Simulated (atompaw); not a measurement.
# How hard is this Th PAW (atompaw) potential?

| Property | Result |
| --- | --- |
| Element | thorium (Th) |
| Generator | atompaw 4.2.0.5 |
| Type | PAW |
| Functional | LDA (PW92) |
| Relativity | scalar-relativistic |
| Frozen core | [Xe] 4f14 5d10 6s2 |
| Valence charge | 10 |
| Reference configuration | 5f0 6p6 6d2 7s2 7p0 |
| Partial waves | 7s (bound): rc 3.00 bohr; 7s channel at 0.05 Ry: rc 3.00 bohr; 6p (bound): rc 3.00 bohr; 7p (bound, empty): rc 2.90 bohr; 6d (bound): rc 3.00 bohr; 6d channel at 2.35 Ry: rc 3.00 bohr; 5f (bound, empty): rc 3.00 bohr; 5f channel at 0.05 Ry: rc 3.00 bohr |
| Local potential | bessel scheme, radius 2.10 bohr |
| Core correction | smooth core density matched at 2.55 bohr |
| Augmentation charge | besselshape compensation charge, radius 2.75 bohr; PAW radius 3.00 bohr; waves and projectors: custom rrkj gramschmidtortho |

The pseudo-atom Hamiltonian at the reference potential is diagonalised in spherical Bessel functions j_l(qr) that vanish at 20 bohr, with q² up to the cutoff. All-electron valence levels (Ry): 7s -0.3357, 6p -1.7257, 7p -0.0981, 6d -0.2357, 5f -0.2934.

How do the lowest levels (Ry) of each channel move with the cutoff, and are there ghosts?

| cutoff (Ry) | s #1 | s #2 | p #1 | p #2 | p #3 | d #1 | f #1 | f #2 | Σ f·Δε (mRy) |
| --- | --- | --- | --- | --- | --- | --- | --- | --- | --- |
| 8 | -3.3335 | -0.3356 | -1.7240 | -0.0854 | 0.0550 | -0.2330 | -0.2588 | 0.0978 | 15.4 |
| 10 | -3.3460 | -0.3357 | -1.7254 | -0.0901 | 0.0534 | -0.2352 | -0.2822 | 0.0976 | 2.8 |
| 12 | -3.3526 | -0.3357 | -1.7254 | -0.0948 | 0.0519 | -0.2356 | -0.2904 | 0.0975 | 1.8 |
| 15 | -3.3551 | -0.3357 | -1.7256 | -0.0978 | 0.0510 | -0.2356 | -0.2931 | 0.0974 | 0.6 |
| 18 | -3.3555 | -0.3357 | -1.7256 | -0.0979 | 0.0510 | -0.2357 | -0.2932 | 0.0973 | 0.3 |
| 21 | -3.3556 | -0.3357 | -1.7256 | -0.0979 | 0.0510 | -0.2357 | -0.2933 | 0.0973 | 0.2 |
| 400 | -3.3556 | -0.3357 | -1.7257 | -0.0980 | 0.0509 | -0.2357 | -0.2934 | 0.0973 | 0.0 |

Result: ghost state, extra bound levels that the all-electron valence spectrum of the same l lacks: s at -45.7 eV (a true bound ghost makes a file unfit for plane-wave use); 10 mRy is reached at 10 Ry and 1 mRy at 15 Ry.

The atompaw run behind this took 9.5 s of wall time on one thread (processor not recorded).
